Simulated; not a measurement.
Species: H$_{2}$B, SMILES `[BH2]` (charge 0, multiplicity 2).

Give a relaxed geometry from PBE0-D4/def2-TZVP run with an electronic-structure code.

The relaxation ends at this bent geometry (the atoms follow the SMILES, hydrogens last).
Bonds (Å): B1–H2 1.191, B1–H3 1.191. Angles (°): H2–B1–H3 129.5.
